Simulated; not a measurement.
All-electron atom: Hs2+ in [Rn] 5f14 6d5 7s1 (the NIST ground configuration). All-electron calculation, non-relativistic Kohn-Sham, LDA (Slater exchange, Perdew-Wang correlation), spin-polarised, spherical densities, point nucleus; open shells are filled with parallel spins first (spin-orbit coupling, left out, can overturn this in heavy ions); relativity is left out, which matters for an element this heavy. Program: a radial shooting solver on a logarithmic mesh with Libxc functionals.

X-ray form factor f0, the Fourier transform of the density (f0(0) = 106):

sin(theta)/lambda (1/angstrom)  f0 (electrons)
0.05                                   104.819
0.1                                    101.612
0.15                                    97.132
0.2                                     92.103
0.25                                    86.994
0.3                                     82.056
0.4                                     73.096
0.5                                     65.481
0.6                                     59.035
0.8                                     48.794
1                                       41.318
1.25                                    34.779
1.5                                     29.913
2                                       21.976

Cost: the run behind this needed 0.31 s (wall time) on one thread (processor not recorded).
